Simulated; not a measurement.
Results of a calculation; reference values are marked as such.
V III, 21 electrons, occupied as [Ar] 3d3. Level of theory: non-relativistic Kohn-Sham, BP86, spin-polarised, spherical densities, point nucleus; open shells are filled with parallel spins first (a radial shooting solver on a logarithmic mesh with Libxc functionals).

Normalised radial functions P(r) = r R(r), r in bohr:

```
   r/bohr * 2p down, o 3s down, + 3d up (the largest magnitude, 1.85, reaches the edge; | marks zero, & curves that meet)
 0.002461                             &o
 0.003154                             &o
 0.004042                             &o
 0.005179                             & o
 0.006584                             & o
 0.008437                             & o
  0.01081                             +* o
  0.01385                             +* o
  0.01761                             +*  o
  0.02257                             + * o
  0.02892                             +  * o
  0.03706                             +    &
   0.0475                             +   o  *
  0.06038                             +  o      *
  0.07737                             +o            *
  0.09915                            o|+                *
   0.1271                        o    |+                    *
   0.1615                      o      | +                       *
    0.207                    o        |  +                       *
   0.2652                     o       |   +                     *
   0.3399                          o  |     +              *
   0.4321                             |   o   +      *
   0.5537                             |        *+o
   0.7096                             |   *       +   o
   0.9093                             |*          +   o
    1.156                             *           +o
    1.481                             *       o +
    1.898                             *   o   +
    2.432                             *o   +
    3.092                             &  +
    3.963                             &+
    5.078                             &
```

2p down: eigenvalue -517.82 eV, 0 radial nodes, <r> = 0.275 bohr, 90 % of the charge inside 0.451 bohr. 3s down: eigenvalue -83.839 eV, 2 radial nodes at r = 0.0882, 0.382 bohr, <r> = 0.957 bohr, 90 % of the charge inside 1.43 bohr. 3d up: eigenvalue -22.509 eV, 0 radial nodes, <r> = 1.29 bohr, 90 % of the charge inside 2.20 bohr.

Cost: the calculation behind this took 0.14 s (wall time) on one thread (processor not recorded).
